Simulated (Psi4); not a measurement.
Input for Psi4:
```
memory 2 GB

molecule {
0 2
  C     0.00737565   -0.54258092   -0.03551608
  O    -0.02399647    0.76721111    0.02617374
  H     1.05649778   -0.91275134    0.04462160
  H    -0.43522191   -0.98812215    0.88627883
  H    -0.47355799   -0.98132992   -0.92719387
}

set basis def2-svpd
set reference uks
set scf_type pk
set puream true
set d_convergence 1e-8
set dft_radial_points 99
set dft_spherical_points 590

energy('b3lyp5')
print_variables()
```

**Question.** Estimate the total energy that B3LYP5/def2-SVPD (Psi4) returns for this input.

**Answer.** -114.9118 Eh

**Question.** Predict the number of basis functions from B3LYP5/def2-SVPD.

**Answer.** 67

**Question.** Predict the <S^2> from B3LYP5/def2-SVPD.

**Answer.** 0.754

**Question.** Estimate the dipole moment that B3LYP5/def2-SVPD returns for this input.

**Answer.** 2.13 D

**Question.** Predict the nuclear repulsion energy from B3LYP5/def2-SVPD.

**Answer.** 35.1391 Eh

These values belong to the state on which the SCF converged, which isn't shown to be the lowest.

**Question.** Roughly what does it cost on one core?

**Answer.** very roughly 22 core-seconds.
